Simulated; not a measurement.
C₂H₂N₃, doublet, at a GFN2-xTB geometry. Base run: B3LYP/6-31G**.

Geometry (Å):
```xyz
7

C      1.0619     0.2691    -0.1618
N      0.0739     1.1262     0.1200
C     -1.0204     0.3640     0.2293
N     -0.6985    -0.8951     0.0213
N      0.5773    -0.9532    -0.2183
H      2.0849     0.5350    -0.3169
H     -2.0026     0.7212     0.4508
```
Charge 0, spin multiplicity 2.
Orbitals are unrestricted.
All else is at the program's defaults.
Base energy -241.55244 Eh.

The base run was repeated with changes; each row names its change, and settings that it needs were set with it.

```tsv
change	ΔE vs base (kcal/mol)
base	0.000
final_grid = 10, 20, 41	0.000
lower_state_search = light	0.000
point_charge = charge:1.0 position_ang:-1.5851, 4.4562, 2.3415	-4.52
fitting.mean_field = cc-pVTZ-JKFIT	-0.014
lower_state_search = full	0.000
lower_state_search = off	0.000
forces = on	0.000
fitting.mean_field = def2-universal-JKFIT	-0.013
accuracy = high	0.000
nuclear_model = gaussian	0.017
```
